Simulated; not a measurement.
The numbers below are computed, except where a source is named.
Task: The mean radii <r> (bohr) of the occupied orbitals of an atom or ion are listed with their occupations. Code: a radial shooting solver on a logarithmic mesh with Libxc functionals. Model: scalar-relativistic Kohn-Sham, PBE, spin-polarised, spherical densities, finite nucleus; Fermi nuclear charge, rms radius of each element as measured or else 0.836 A^(1/3) + 0.57 fm.

| orbital | occ. | <r> |
|---|---|---|
| 1s up | 1 | 0.01181 |
| 1s down | 1 | 0.01181 |
| 2s up | 1 | 0.04950 |
| 2s down | 1 | 0.04950 |
| 2p up | 3 | 0.04751 |
| 2p down | 3 | 0.04751 |
| 3s up | 1 | 0.1281 |
| 3s down | 1 | 0.1281 |
| 3p up | 3 | 0.1346 |
| 3p down | 3 | 0.1346 |
| 3d up | 5 | 0.1231 |
| 3d down | 5 | 0.1231 |
| 4s up | 1 | 0.2748 |
| 4s down | 1 | 0.2748 |
| 4p up | 3 | 0.3003 |
| 4p down | 3 | 0.3003 |
| 4d up | 5 | 0.3102 |
| 4d down | 5 | 0.3102 |
| 4f up | 7 | 0.2995 |
| 4f down | 7 | 0.2995 |
| 5s up | 1 | 0.5562 |
| 5s down | 1 | 0.5558 |
| 5p up | 3 | 0.6320 |
| 5p down | 3 | 0.6313 |
| 5d up | 5 | 0.7279 |
| 5d down | 5 | 0.7268 |
| 6s up | 1 | 1.201 |
| 6p up | 3 | 1.482 |
| 6p down | 3 | 1.494 |
| 5f up | 7 | 1.004 |
| 5f down | 5 | 1.009 |

Name the element and its charge. Open shells, if any, are filled with parallel spins first.

Result: Z = 101, mendelevium, charge +4: Md4+ in [Xe] 4f14 5d10 5f12 6s1 6p6. The 1s radius gives Z: for a bare nucleus <r> = (2 gamma + 1)/(2Z) with gamma = sqrt(1 - (Z/c)^2), 0.01164 bohr for Z = 101, and screening makes it slightly larger (0.01181 here). The occupations add up to 97, and the charge is Z minus that.

Cost: the calculation behind this took 0.41 s of wall time on one thread (processor not recorded).
